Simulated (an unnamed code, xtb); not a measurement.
Two isomers of C4H3F3O2

Structure I: `O=C[C@@H]1O[C@@H]1C(F)(F)F`, a singlet. Structure II: `O=C[C@@]1(C(F)(F)F)CO1`, a singlet. Both are isolated molecules in the gas phase, relaxed with PBE0-D3(BJ)/def2-SVP; the shapes shown needn't be the lowest conformers.

I (Å):

| atom | x (Å) | y (Å) | z (Å) |
| --- | --- | --- | --- |
| C | 1.8193 | 0.6252 | -0.9719 |
| C | 0.7733 | 1.4819 | -0.3198 |
| C | -0.5800 | 1.0167 | 0.0281 |
| C | -1.1059 | -0.3688 | -0.2595 |
| F | -1.9849 | -0.7265 | 0.6740 |
| F | -0.1456 | -1.2899 | -0.2912 |
| F | -1.7298 | -0.3736 | -1.4368 |
| O | 2.3844 | 0.9762 | -1.9704 |
| O | 0.4025 | 1.1474 | 1.0041 |
| H | 2.0450 | -0.3320 | -0.4468 |
| H | 0.8840 | 2.5527 | -0.5379 |
| H | -1.3913 | 1.7581 | 0.0456 |

II (Å):

```xyz
12

C    -0.9212   -0.7032    0.6535
C    -1.4378    0.6818    0.9661
C    -0.9829    1.7864    0.0409
C    -2.7129    0.8085    1.6912
F    -1.3185    1.4847   -1.2179
F    -1.5284    2.9560    0.3506
F     0.3423    1.9215    0.0839
O    -1.1006   -1.6232    1.3992
O    -1.4831    1.0219    2.3254
H    -0.3768   -0.8169   -0.3148
H    -3.2281   -0.1209    1.9611
H    -3.3296    1.6988    1.5222
```

Which of the two would you expect CCSD(T)/def2-SVP + ΔMP2/def2-TZVPP electronic energies to favour?

Too close to call at this level: CCSD(T)/def2-SVP + ΔMP2/def2-TZVPP gives E(II) − E(I) = +0.31 kcal/mol.

Level by level:

```json
{"level": "PBE0-D3(BJ)/def2-SVP", "geometry": "PBE0-D3(BJ)/def2-SVP", "E(II) − E(I) (kcal/mol)": "+0.32", "departure from the last row (kcal/mol)": "+0.01", "job, with rough time for the two": "optimisation, 2.2 min"}
{"level": "HF/def2-SVP", "geometry": "PBE0-D3(BJ)/def2-SVP", "E(II) − E(I) (kcal/mol)": "+1.18", "departure from the last row (kcal/mol)": "+0.87", "job, with rough time for the two": "part of the CCSD(T) run"}
{"level": "MP2/def2-SVP", "geometry": "PBE0-D3(BJ)/def2-SVP", "E(II) − E(I) (kcal/mol)": "−0.90", "departure from the last row (kcal/mol)": "−1.21", "job, with rough time for the two": "part of the CCSD(T) run"}
{"level": "CCSD(T)/def2-SVP", "geometry": "PBE0-D3(BJ)/def2-SVP", "E(II) − E(I) (kcal/mol)": "−0.55", "departure from the last row (kcal/mol)": "−0.86", "job, with rough time for the two": "single point"}
{"level": "CCSD(T)/def2-SVP + ΔMP2/def2-TZVPP", "geometry": "PBE0-D3(BJ)/def2-SVP", "E(II) − E(I) (kcal/mol)": "+0.31", "departure from the last row (kcal/mol)": "", "job, with rough time for the two": "single point, 2.1 min"}
```

As drawn, both hold the same kinds of bond in the same numbers.

The largest departure from CCSD(T)/def2-SVP + ΔMP2/def2-TZVPP is that of MP2/def2-SVP, 1.21 kcal/mol. Levels run at GFN2-xTB geometries aren't shown. The last row adds to CCSD(T) the change of the MP2 difference between the two basis sets, here +0.86 kcal/mol.

With thermal terms from frequencies at re-optimised GFN2-xTB minima (ideal gas, soft modes damped towards free rotors, one conformer each, 298.15 K, 1 atm): on the last row, ΔE + ΔZPE = +0.07, ΔH = +0.21, ΔG = −0.04 kcal/mol.

The correlated steps freeze 9 core orbitals. Run with the unnamed code, xtb 6.7.1; the last row on 2 threads of Intel(R) Xeon(R) Platinum 8488C (Sapphire Rapids) on a shared host.

Wall time of the runs with 12 atoms in the input: unnamed code (10 runs), 0.36 to 82 s each. They ran on 2 threads of Intel Xeon Platinum 8488C (Sapphire Rapids). The times give a sense of scale. The machines were shared, and the unnamed code was a development build.
